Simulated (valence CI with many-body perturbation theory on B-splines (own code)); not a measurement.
# Energy levels of No XX

Method: relativistic CI+MBPT: five valence electrons over a frozen Dirac-Fock core [Xe] 4f14 5d10, a basis of 7 s, 7 p, 7 d, 7 f, 4 g, 2 h functions for each j, with the one-electron correlation potential Σ1, the two-electron term Σ2, the three-electron term Σ3, Breit, model QED; selected CI, second order for the rest, scaled by the run's own slope (own B-spline code, finite nucleus).

No measured levels were compared; by estimate terms of the open shell hold to a few per cent of their energy, and close levels can change places; configurations with another count of f electrons can be misplaced by thousands of cm⁻¹. Among the levels kept, up to 1200 cm⁻¹ of a level comes from second order outside the variational space, and about a tenth of that is noise between levels of different J, which matters for small intervals.

Levels 91 to 135 of 219, with energies above the lowest level, (5f5/2^3 6s^2) J=9/2. "Leading %" is the weight of the configuration and term that name the level; weights of strongly mixed levels are sums over their largest components and can fall short. In the jj column 3d3/2^4 stands for four electrons in 3d with j = 3/2. Lifetimes count E1, E2, E3, M1 and M2 decay at the calculated energies, and are blank where another channel may lead or the interval is too uncertain; long ones can be off by a factor of two.

```tsv
No.	Configuration	Term	J	E (cm⁻¹)	Leading %	Second component	Lifetime	Leading jj
91	5f4.6s	6F	9/2	228890	40	30 % 5f4.6s 6G	78.4 ns	5f5/2^2 5f7/2^2 6s (50 %)
92	5f4.6s	2F	5/2	230790	24	20 % 5f4.6s 6F	25.7 ns	5f5/2^3 5f7/2 6s (53 %)
93	5f4.6s	4P	3/2	233220	21	14 % 5f4.6s 4F	194 ns	5f5/2^3 5f7/2 6s (78 %)
94	5f4.6s	4I	9/2	235060	28	11 % 5f4.6s 4H	45.4 ns	5f5/2^3 5f7/2 6s (80 %)
95	5f3.6s.6p	6K	9/2	236750	51	28 % 5f3.6s.6p 4I	1.83 ns	5f5/2^3 6s 6p1/2 (86 %)
96	5f4.6s	2K	13/2	236970	34	22 % 5f4.6s 4K	98.2 ns	5f5/2^3 5f7/2 6s (52 %)
97	5f4.6s	6I	15/2	237680	29	28 % 5f4.6s 4L	161 ns	5f5/2^3 5f7/2 6s (43 %)
98	5f4.6s	4I	11/2	238740	22	18 % 5f4.6s 6F	112 ns	5f5/2^2 5f7/2^2 6s (59 %)
99	5f4.6s	6I	17/2	239440	36	33 % 5f4.6s 4M	192 ns	5f5/2^2 5f7/2^2 6s (51 %)
100	5f4.6s	6D	3/2	239820	63	23 % 5f4.6s 4P	140 ns	5f5/2^3 5f7/2 6s (76 %)
101	5f4.6s	4I	11/2	241290	32	29 % 5f4.6s 6G	163 ns	5f5/2^2 5f7/2^2 6s (62 %)
102	5f4.6s	6G	9/2	241860	34	12 % 5f4.6s 4H	50.9 ns	5f5/2^2 5f7/2^2 6s (58 %)
103	5f4.6s	6D	7/2	242440	26	22 % 5f4.6s 4D	58.3 ns	5f5/2^2 5f7/2^2 6s (57 %)
104	5f.6s2.6p2	2F°	7/2	243090	34	17 % 5f.6s2.6p2 4D°		5f7/2 6s^2 6p1/2^2 (95 %)
105	5f4.6s	6D	5/2	243220	43	11 % 5f4.6s 4D	33.6 ns	5f5/2^2 5f7/2^2 6s (50 %)
106	5f4.6s	4H	9/2	243750	18	15 % 5f4.6s 4F	30.3 ns	5f5/2^2 5f7/2^2 6s (50 %)
107	5f4.6s	2G	7/2	244160	21	19 % 5f4.6s 4H	15.5 ns	5f5/2^3 5f7/2 6s (78 %)
108	5f4.6s	6G	13/2	245580	47	27 % 5f4.6s 4H	67.5 ns	5f5/2^2 5f7/2^2 6s (55 %)
109	5f4.6s	4G	7/2	246300	28	28 % 5f4.6s 2G	38.8 ns	5f5/2^2 5f7/2^2 6s (67 %)
110	5f4.6s	2D	3/2	246910	25	18 % 5f4.6s 6F	58.8 ns	5f5/2^2 5f7/2^2 6s (66 %)
111	5f4.6s	2D	5/2	247410	31	15 % 5f4.6s 6F	38.9 ns	5f5/2^2 5f7/2^2 6s (62 %)
112	5f4.6s	4P	1/2	247880	60	18 % 5f4.6s 4D	54.5 ns	5f5/2^2 5f7/2^2 6s (88 %)
113	5f4.6s	4I	11/2	248560	38	12 % 5f4.6s 4H	56.9 ns	5f5/2^2 5f7/2^2 6s (69 %)
114	5f4.6s	4I	13/2	248970	41	22 % 5f4.6s 4L	260 ns	5f5/2^2 5f7/2^2 6s (79 %)
115	5f4.6s	4F	9/2	249590	34	17 % 5f4.6s 4H	78.7 ns	5f5/2^2 5f7/2^2 6s (66 %)
116	5f4.6s	6D	5/2	252070	28	15 % 5f4.6s 6S	85.7 ns	5f5/2^2 5f7/2^2 6s (61 %)
117	5f4.6s	4I	15/2	252450	30	30 % 5f4.6s 4M	339 ns	5f5/2^2 5f7/2^2 6s (93 %)
118	5f4.6s	4F	3/2	252580	37	22 % 5f4.6s 6G	11.1 ns	5f5/2^2 5f7/2^2 6s (75 %)
119	5f4.6s	4M	19/2	252960	60	34 % 5f4.6s 4L	343 ns	5f5/2^2 5f7/2^2 6s (95 %)
120	5f4.6s	4F	5/2	253630	50	15 % 5f4.6s 4G	17.4 ns	5f5/2^2 5f7/2^2 6s (80 %)
121	5f4.6s	4H	7/2	253790	30	29 % 5f4.6s 4G	30.7 ns	5f5/2^2 5f7/2^2 6s (66 %)
122	5f4.6s	4H	11/2	253880	25	20 % 5f3.6s.6p 6K	1.03 ns	5f5/2^2 5f7/2^2 6s (40 %)
123	5f4.6s	4H	11/2	254620	29	16 % 5f3.6s.6p 6K	1.86 ns	5f5/2^2 5f7/2^2 6s (34 %)
124	5f4.6s	4L	17/2	255190	53	34 % 5f4.6s 2L	85.2 ns	5f5/2^2 5f7/2^2 6s (90 %)
125	5f4.6s	4I	13/2	256810	49	29 % 5f4.6s 4H	53.1 ns	5f5/2^2 5f7/2^2 6s (86 %)
126	5f4.6s	4H	7/2	256990	23	19 % 5f4.6s 4G	6.50 ns	5f5/2^3 5f7/2 6s (47 %)
127	5f4.6s	4F	9/2	257480	22	15 % 5f4.6s 2G	29.0 ns	5f5/2^2 5f7/2^2 6s (81 %)
128	5f4.6s	4L	15/2	257610	35	24 % 5f4.6s 2L	185 ns	5f5/2^2 5f7/2^2 6s (70 %)
129	5f4.6s	4P	3/2	258660	33	28 % 5f4.6s 4F	48.2 ns	5f5/2^2 5f7/2^2 6s (88 %)
130	5f4.6s	2P	1/2	258940	41	30 % 5f4.6s 4D	23.1 ns	5f5/2^3 5f7/2 6s (42 %)
131	5f4.6s	4F	9/2	260160	21	17 % 5f4.6s 4G	8.34 ns	5f5/2^2 5f7/2^2 6s (58 %)
132	5f4.6s	4F	3/2	260300	39	32 % 5f4.6s 4S	46.7 ns	5f5/2^2 5f7/2^2 6s (82 %)
133	5f4.6s	4M	17/2	260590	47	16 % 5f4.6s 2L	475 ns	5f5/2^2 5f7/2^2 6s (65 %)
134	5f4.6s	4K	11/2	260750	22	17 % 5f4.6s 2I	1.57 ns	5f5/2^3 5f7/2 6s (45 %)
135	5f4.6s	4F	7/2	260900	33	31 % 5f4.6s 4D	41.4 ns	5f5/2^2 5f7/2^2 6s (70 %)
```

Where two levels of one J and parity lie close, their mixing, g and order are uncertain.

The run behind this took 29 min of wall time on one thread of Intel Xeon at 2.3 GHz. The host was shared with other jobs, which can slow a run.
